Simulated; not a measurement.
A set of 12 reactions (redistribution), with CCSD(T)/CBS values in kJ/mol:

| reaction | ΔE |
| --- | --- |
| `N=C[Si](N)(O)F` + `C[O][Zn][CH3]` → `CO[Si](N)(O)F` + `[CH3][Zn][CH]=N` | -49.4 |
| `S[SiH2][CH2][GeH3]` + `C=[N][AlH][NH2]` → `N[SiH2][CH2][GeH3]` + `C=[N][AlH][SH]` | -14.0 |
| `[NH2][Zr]([OH])([OH])[Cl]` + `[F][Ge][SH]` → `[OH][Zr]([OH])([SH])[Cl]` + `[NH2][Ge][F]` | -12.1 |
| `[F][Al]([O][SiH3])[O][SiH3]` + `[OH][Ge]([F])([F])[F]` → `[OH][Al]([F])[O][SiH3]` + `[F][Ge]([F])([F])[O][SiH3]` | 9.2 |
| `[NH2][InH][SnH2][OH]` + `BBr` → `[NH2][InH][Br]` + `[BH2][SnH2][OH]` | 34.0 |
| `S[SiH2][CH2][GeH3]` + `[CH3][GaH][CH2]Br` → `[CH3][GaH][SiH2]S` + `[GeH3][CH2]CBr` | 36.0 |
| `[NH2][Zn][B](F)Cl` + `BBr` → `FB(Cl)Br` + `[BH2][Zn][NH2]` | 33.8 |
| `O[CH2][Ga]([OH])[OH]` + `CBC(C)C` → `C[CH](C)[Ga]([OH])[OH]` + `CBCO` | -14.9 |
| `[F][Sn]([SH])([Cl])[Cl]` + `FC[TeH]` → `[F][Sn]([F])([Cl])[Cl]` + `SC[TeH]` | -21.5 |
| `[F][Sn]([SH])([Cl])[Cl]` + `C[CH](O)[InH2]` → `[F][SnH]([Cl])[Cl]` + `C[CH](O)[InH][SH]` | -47.7 |
| `N[SiH]1[O][GeH2]1` + `[F][Mg][SH]` → `F[SiH]1[O][GeH2]1` + `[NH2][Mg][SH]` | 50.1 |
| `[CH3][Bi]([CH3])[Cl]` + `[CH3][AlH][SiH2]F` → `[CH3][Bi]([F])[Cl]` + `[CH3][AlH][SiH2]C` | 55.5 |

Gas-phase electronic energies from the program, PBE0-D4/def2-TZVP geometries. CCSD(T)/CBS is the MP2 limit (def2-TZVPP, def2-QZVPP) plus CCSD(T) − MP2 in def2-TZVPP, frozen cores. DFT in def2-TZVPP. B3LYP here is the variant with VWN-RPA as its local correlation; programs differ in this. def2 core potentials past Kr. For Bi, Br, Ga, Ge, In, Mg, Sn, Te, Zr outer-core shells are correlated without core-valence functions, which leaves a few kJ/mol of doubt a bond. Scalar relativity is left out up to krypton. One conformer a species, not always the lowest. Close contacts that the SMILES don't draw, and that count in the energies: Br···Ga 2.83 Å in `[CH3][GaH][CH2]Br`; S···Ga 2.84 Å in `[CH3][GaH][SiH2]S`.

Question: Give the mean, mean absolute and largest difference (level minus CCSD(T)/CBS, kJ/mol) for: PBE-D4, ωB97X-V, ωB97M-V, B2PLYP, PBE, B3LYP, HF/def2-TZVPP, SCS-MP2/def2-TZVPP, CCSD(T)/def2-TZVPP, HF/def2-QZVPP, MP2/def2-QZVPP, SCS-MP2/def2-QZVPP, HF/CBS(def2), MP2/CBS(def2). (An estimate is asked.)

Answer: The calculation gave: 
```csv
level,mean,mean absolute,largest
PBE-D4,-0.3,7.7,-22.6
ωB97X-V,-0.7,3.0,-9.4
ωB97M-V,0.2,2.7,8.0
B2PLYP,0.2,2.1,6.0
PBE,-0.8,7.7,-24.1
B3LYP,0.2,4.5,12.8
HF/def2-TZVPP,-0.6,7.7,-23.7
SCS-MP2/def2-TZVPP,0.4,2.5,9.1
CCSD(T)/def2-TZVPP,-0.1,2.6,6.6
HF/def2-QZVPP,-0.7,6.8,-23.9
MP2/def2-QZVPP,0.8,2.7,6.4
SCS-MP2/def2-QZVPP,0.4,1.9,-5.0
HF/CBS(def2),-0.7,6.7,-23.9
MP2/CBS(def2),0.9,2.7,-5.8
```

The largest T1 diagnostic in the set is 0.017, for `[OH][Zr]([OH])([SH])[Cl]` (customary mark 0.02).

CCSD(T)/CBS is a level of theory with its own doubt, and the functionals carry their triple-zeta basis error, so these figures describe this set and don't rank the functionals.

Wall-clock times of runs on species here (4 to 16 atoms): PBE-D4/def2-TZVPP single point (45 runs), 0.5 to 9 s each on 2 to 4 threads, plus one NVIDIA H100 GPU for 2 of the runs; wB97X-V/def2-TZVPP single point (45 runs), 1.6 to 28 s each on 2 to 4 threads, plus one NVIDIA H100 GPU for 2 of the runs; wB97M-V/def2-TZVPP single point (45 runs), 2.2 to 35 s each on 2 to 4 threads, plus one NVIDIA H100 GPU for 2 of the runs; MP2/def2-QZVPP single point (38 runs), 3.3 to 45 s each on 2 to 4 threads, plus one NVIDIA H100 GPU for 5 of the runs; CCSD(T)/def2-QZVPP single point (3 runs), 19 s to 1.9 min each on 2 to 4 threads; PBE0-D4/def2-TZVP vibrational analysis (37 runs), 8 s to 5 min each on 2 to 4 threads, plus one NVIDIA H100 GPU for 2 of the runs. They ran on various AMD EPYC, Arm Neoverse and Intel Xeon processors (where recorded). Some hosts and some GPUs were shared, so the times are rough. The program was a development build.
